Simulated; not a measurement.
The numbers below are computed, except where a source is named.
Exchange energies: the exact (Fock) value of the Kohn-Sham orbitals and density-functional approximations, in hartree. Species: Kr [Kr]; Mg+ [Ne] 3s1; Ra2+ [Rn]. Code: a radial shooting solver on a logarithmic mesh with Libxc functionals. Model: non-relativistic Kohn-Sham, r2SCAN, spin-polarised, spherical densities, point nucleus; meta-GGA in the generalised Kohn-Sham scheme. Every spin shell is full or empty, so the densities are truly spherical. Functionals are evaluated on that one density, not self-consistently.

| functional | Kr | Mg+ | Ra2+ |
|---|---|---|---|
| exact | -93.8003 | -15.8413 | -401.146 |
| LDA | -88.609 | -14.478 | -386.29 |
| B86b | -93.853 | -15.871 | -400.90 |
| APBE | -94.193 | -15.958 | -401.84 |
| TPSS | -93.699 | -15.904 | -399.15 |
| SCAN | -94.042 | -15.897 | -401.16 |
| MS2 | -93.399 | -15.890 | -398.28 |
| Tao-Mo | -93.177 | -15.861 | -397.62 |
| MVS | -93.862 | -15.828 | -401.29 |

Time and hardware: 3 timed runs behind this took 0.19 to 0.39 s of wall time each, on one thread (processor not recorded).
